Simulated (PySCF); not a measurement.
## Simulated absorption spectrum

Compound: C4H11FSi2.
SMILES with atom numbers: `[F:1][CH2:2]/[C:3](=[CH:4]\[SiH3:5])[CH2:6][SiH3:7]` (hydrogens: H8, H9 on C2; H10 on C4; H11, H12, H13 on Si5; H14, H15 on C6; H16, H17, H18 on Si7)

Structure used (GFN2-xTB), in Å, numbered top down from 1:
```xyz
18
C4H11FSi2 angstrom
F      1.054    0.132    2.058
C      0.130   -0.683    1.450
C      0.021   -0.437   -0.027
C      1.029    0.035   -0.756
Si     2.764    0.462   -0.168
C     -1.328   -0.749   -0.592
Si    -2.481    0.775   -0.491
H     -0.828   -0.495    1.950
H      0.447   -1.716    1.651
H      0.830    0.178   -1.812
H      3.575    0.605   -1.385
H      2.777    1.723    0.570
H      3.322   -0.628    0.634
H     -1.230   -1.043   -1.637
H     -1.775   -1.588   -0.057
H     -3.779    0.397   -1.053
H     -1.885    1.867   -1.257
H     -2.650    1.169    0.909
```

Theory: PySCF 2.14.0, density-fitted response routines, TDDFT wB97X-D/def2-SVPD, vertical, gas phase, core orbitals frozen in the response.

Each state is given a Gaussian of 0.25 eV full width at half maximum, with ε(max) = 2.175×10⁸ f / Δν̃ (Δν̃ the width in cm⁻¹). The width is an assumption, not a result. The curve ends short of the highest state used, and states not computed would add to its high-energy end.

(λ (nm), ε (L mol⁻¹ cm⁻¹)): (164.8, 2014), (166.0, 1206), (167.1, 627), (168.3, 249), (169.4, 88), (170.6, 24), (171.8, 10), (172.9, 22), (174.1, 76), (175.2, 200), (176.4, 464), (177.6, 876), (178.7, 1312), (179.9, 1692), (181.0, 1815), (182.2, 1650), (183.4, 1264), (184.5, 857), (185.7, 482), (186.8, 250), (188.0, 112), (189.2, 72), (190.3, 136), (191.5, 432), (192.7, 1273), (193.8, 3015), (195.0, 6691), (196.1, 12235), (197.3, 20667), (198.5, 30499), (199.6, 38850), (200.8, 44830), (201.9, 45926), (203.1, 42121), (204.3, 34477), (205.4, 26056), (206.6, 17341), (207.7, 10910), (208.9, 5985), (210.1, 2984), (211.2, 1453), (212.4, 609), (213.5, 254), (214.7, 90)

Task: Where are the band maxima, and which computed states make them?

Result: 202 nm (6.15 eV), ε about 46000, made up of S1 (100%); 181 nm (6.85 eV), ε about 1800, made up of S2 (16%) and S3 (84%) (ε in L mol⁻¹ cm⁻¹; maxima over ε = 5, shares over 10%). At its high-energy end, 7.52 eV, the curve is still rising (ε about 2000, from S4). The states used: S1 6.15 eV (f 0.427); S2 6.82 eV (f 0.0029); S3 6.86 eV (f 0.014); S4 7.59 eV (f 0.020); S5 7.73 eV (f 0.0034); S6 7.77 eV (f 0.027); S7 8.08 eV (f 0.031); S8 8.12 eV (f 0.0049).

Task: On this curve, what absorbance would a 10⁻⁵ mol/L sample give at 193 nm over a 1 cm path?

Result: 193 nm is 6.424 eV, where ε is about 1600 L mol⁻¹ cm⁻¹, so A = ε c l ≈ 0.016 (Beer–Lambert, with the gas-phase spectrum and the assumed width).

Task: What would ε be at 6.15 eV, the highest of these maxima, with half the width (0.125 eV)?

Result: About 92200 L mol⁻¹ cm⁻¹ against 46100, a factor of about 2.00; a lone state at its own centre would give exactly 2.

One conformer stands for the species.

Run time: the TDDFT wB97X-D/def2-SVPD run behind this (18 atoms in its input) took 63 s of wall time on one thread of Intel Xeon Platinum 8488C, with a peak memory of 1.1 GiB. The host was shared, so the time is rough.
